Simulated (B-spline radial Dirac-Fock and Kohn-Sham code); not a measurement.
The computed values come from a radial atomic solver: ΔSCF Dirac-Fock with Breit, self-energy and vacuum polarisation, finite nucleus, configuration average. Free neutral atoms.

Question: Order these X-ray lines by photon energy, lowest first.
A. Er Lα2
B. Hg Lβ5
C. La Lγ3
D. Pr Lγ4
E. Ho Lℓ
F. Ra Lℓ

Answer: E (5935.9 eV), C (6068.1 eV), D (6818.7 eV), A (6905.7 eV), F (10615.0 eV), B (12277.2 eV).
